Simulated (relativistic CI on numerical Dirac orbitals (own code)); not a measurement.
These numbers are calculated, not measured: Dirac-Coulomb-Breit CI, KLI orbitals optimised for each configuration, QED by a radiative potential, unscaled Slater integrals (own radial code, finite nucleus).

The strongest absorption lines from the ground level of an ion, among the configurations computed and to levels below about 363 eV (vacuum wavelength in Å, gf): 36.248 (0.0069), 38.220 (3.4), 38.690 (0.029), 41.672 (0.024), 48.053 (0.27).

(1) Which ion is it?
A. Pb XLIII
B. Th LI
C. Rn XLV
D. Rn XLVII

Results:

(1) D. Rn XLVII has 40 electrons and the ground level 4s²4p⁶4d⁴ ³P0; the strongest line goes to 4s²4p⁶4d³4f ³D°1. The pattern of lines fixes the number of electrons, and along that sequence the line energies rise steadily with the charge (about as its square where n changes within one kind of shell, about linearly where n is kept but much faster in heavy ions where fine structure, which grows about as Z⁴, sets the gap, and irregularly where shells cross), which fixes Z. Configurations outside the model, such as inner-shell arrays, can give stronger lines. At this charge energies of transitions that change n are usually good to better than 1 %, and those within a shell (Δn = 0) to a few per cent.

LS names give the leading component of a level, which can be under half, so a name can repeat, a term be missing and a line seem to break the LS rules.

Timing: the run behind this took 1.3 s of wall time on one thread of Arm Neoverse V2. The host was shared with other jobs.
